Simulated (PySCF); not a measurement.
vanadium atom (V), quartet (typed; the unrestricted solution is spin-contaminated).

PySCF was given this input:
```python
from pyscf import gto, scf, dft

mol = gto.Mole()
mol.atom = '''
    V     0.000000    0.000000    0.000000
'''
mol.basis = 'def2-svp'
mol.charge = 0
mol.spin = 3
mol.verbose = 4
mol.build()

mf = dft.UKS(mol)
mf.xc = 'revpbe'
mf.kernel()
```

Problem. What is the computed total energy (REVPBE/def2-SVP run with PySCF)?

Solution. -943.6508 Eh

Problem. What is the computed <S^2> (REVPBE/def2-SVP)?

Solution. 4.146

Problem. Predict the HOMO energy from REVPBE/def2-SVP.

Solution. -3.85 eV

Problem. What is the computed number of basis functions (REVPBE/def2-SVP)?

Solution. 31

These values belong to the state on which the SCF converged, which isn't shown to be the lowest.
